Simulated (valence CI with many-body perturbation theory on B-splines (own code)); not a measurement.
Hs XLIII: E2, M1, M2 decay

Method: valence CI with perturbative core correlation (CI+MBPT): six valence electrons over a frozen Dirac-Fock core [Kr] 4d10 4f14, a basis of 9 s, 9 p, 8 d, 6 f, 3 g, 1 h functions for each j, with the one-electron correlation potential Σ1 (screened to all orders), the two-electron term Σ2, the three-electron term Σ3, Breit, model QED; selected single and double excitations, second order for the rest, scaled by the run's own slope (own B-spline code, finite nucleus).

No measured spectrum was set against this ion. As an estimate, large intervals hold to a few tenths of a per cent, small ones and those within an open d or f shell to about a per cent. The list stops below the first excitations out of the core. The start configuration was taken from a lighter ion of the sequence.

Lines 1 to 11 of 11 in falling wavelength, among levels below 328.35 eV, chosen from the decays that carry over 1 % of a level's rate. Wavelengths and rates use the calculated energies. Electric multipoles are in the length gauge with retardation, E1 and E2 with the static RPA response of the core. M1 uses the relativistic operator with retardation. S is in atomic units (e²a₀⁴ for E2 and M2, e²a₀⁶ for E3), for M1 in squared Bohr magnetons. Weak lines are less certain than strong ones. Lines between different terms over intervals too small for the method are left out, as are lines whose strength nearly cancels.

Levels are named by their leading jj configuration (3d3/2^4 stands for four electrons in 3d with j = 3/2), which in mixed levels can hold well under half, so a name can repeat and another be missing.

| λ vac (nm) | Upper | Lower | Type | A (s⁻¹) | S (a.u.) |
| --- | --- | --- | --- | --- | --- |
| 569.7 | (5s^2 5p1/2^2 5p3/2 5d3/2) J=0 | (5s^2 5p1/2^2 5p3/2 5d3/2) J=2 | E2 | 1.24e-02 | 6.67e-02 |
| 168.9 | (5s^2 5p1/2^2 5p3/2^2) J=0 | (5s^2 5p1/2^2 5p3/2^2) J=2 | E2 | 5.46e+00 | 6.69e-02 |
| 37.75 | (5s^2 5p1/2^2 5p3/2 5d5/2) J=4 | (5s^2 5p1/2^2 5p3/2 5d3/2) J=3 | M1 | 2.13e+05 | 3.82e+00 |
| 7.906 | (5s^2 5p1/2^2 5p3/2 5d3/2) J=0 | (5s^2 5p1/2^2 5p3/2^2) J=2 | M2 | 1.80e-01 | 4.96e-10 |
| 6.497 | (5s^2 5p1/2^2 5p3/2 5d5/2) J=4 | (5s^2 5p1/2^2 5p3/2^2) J=2 | M2 | 1.68e+04 | 1.56e-04 |
| 6.294 | (5s^2 5p1/2 5p3/2^3) J=1 | (5s^2 5p1/2^2 5p3/2^2) J=0 | M1 | 2.18e+07 | 6.06e-01 |
| 6.188 | (5s^2 5p1/2 5p3/2^3) J=2 | (5s^2 5p1/2^2 5p3/2^2) J=0 | E2 | 6.01e+06 | 2.44e-02 |
| 6.068 | (5s^2 5p1/2 5p3/2^3) J=1 | (5s^2 5p1/2^2 5p3/2^2) J=2 | M1 | 5.96e+07 | 1.48e+00 |
| 6.068 | (5s^2 5p1/2 5p3/2^3) J=1 | (5s^2 5p1/2^2 5p3/2^2) J=2 | E2 | 1.65e+07 | 3.64e-02 |
| 5.969 | (5s^2 5p1/2 5p3/2^3) J=2 | (5s^2 5p1/2^2 5p3/2^2) J=2 | M1 | 3.62e+07 | 1.43e+00 |
| 5.969 | (5s^2 5p1/2 5p3/2^3) J=2 | (5s^2 5p1/2^2 5p3/2^2) J=2 | E2 | 2.41e+07 | 8.17e-02 |

The run behind this took 7.2 min (wall time) on one thread of Intel Xeon at 2.3 GHz. The host was shared, so the time is rough.
